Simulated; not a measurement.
Saddle point of CH9BOSi, closed shell (CH₅BO ([BH2][O][CH3]) + SiH₄ → BSiH₅ ([BH2][SiH3]) + CH₄O ([CH3][OH]) (still joined by a long B–O bond); bonds formed: B1–Si7, O2–H6; bonds broken: H6–Si7; bonds weakened to dative contacts: B1–O2), PBE0-D4/def2-TZVP structure:

```tsv
atom	x (Å)	y (Å)	z (Å)
B1	-0.7783	-0.1180	0.6131
O2	0.5241	0.6439	1.0273
C3	0.7917	1.8142	0.2737
H4	-1.2404	-0.7169	1.5417
H5	-1.5042	0.5211	-0.0995
H6	0.5536	-0.3560	0.2995
Si7	-0.2223	-1.7315	-0.7368
H8	1.7456	2.2233	0.6088
H9	-0.0049	2.5446	0.4348
H10	0.8491	1.5928	-0.7980
H11	0.6529	-2.8264	-0.2325
H12	-1.6166	-2.2363	-0.8330
H13	0.2496	-1.3548	-2.0991
```

Energies are electronic, without zero-point energy. Barriers and step energies count from the start structure reached by relaxing down the imaginary mode; all methods use the PBE0-D4 structures, on which another method's saddle can fall below an end. Computed with an electronic-structure code (basis: def2-TZVPP, with def2-QZVPP for the basis limit); correlated methods freeze the cores. B3LYP uses VWN-RPA correlation. Extrapolation: Hartree–Fock as exp(−7.88 √X), correlation as X^−2.97.

```tsv
method	barrier (kcal/mol)	step energy (kcal/mol)
SPW92	29.02	11.72
PBE-D4	37.30	18.00
BLYP-D4	46.58	24.46
r2SCAN-D4	41.71	20.00
B97M-V	45.87	20.74
PBE0-D4	41.54	18.06
B3LYP-D4	49.26	24.01
r2SCAN0-D4	44.62	19.81
BHLYP-D4	55.01	24.82
CAM-B3LYP-D4	50.38	23.64
wB97X-V	?	21.44
wB97M-V	48.12	21.77
B2PLYP	50.14	24.59
PBE-QIDH	?	19.49
RPA on PBE	49.68	23.23
HF	71.15	32.99
MP2	?	21.97
CCSD	52.27	23.09
CCSD(T)	48.96	21.93
```

(1) Fill in the withheld barriers. (Judge from chemistry; the value comes from the calculation.)

No T1 diagnostic of these runs exceeds 0.014.

Results:

(1) Computed: PBE-QIDH 45.31; wB97X-V 47.98; MP2 46.94 kcal/mol. Each is the energy of the saddle less that of the start structure, by the same method.

For comparison, the barrier by CCSD(T) at an estimated basis limit (MP2 extrapolated from triple and quadruple zeta, plus CCSD(T) − MP2 in triple zeta) is 48.55 kcal/mol.

Labels in which every atom is bracketed show which atoms are joined, not bond orders.

For scale, one of the runs: CCSD(T)/def2-TZVPP, 261 basis functions, launched by `dft run in.yaml --threads 4 --pin off --events-out ev --progress --plain --max-ram 9574MiB`. The run took 2 min on 4 CPU threads of an Arm Neoverse V1 (shared host), with 6.2 GiB of host memory at its peak.
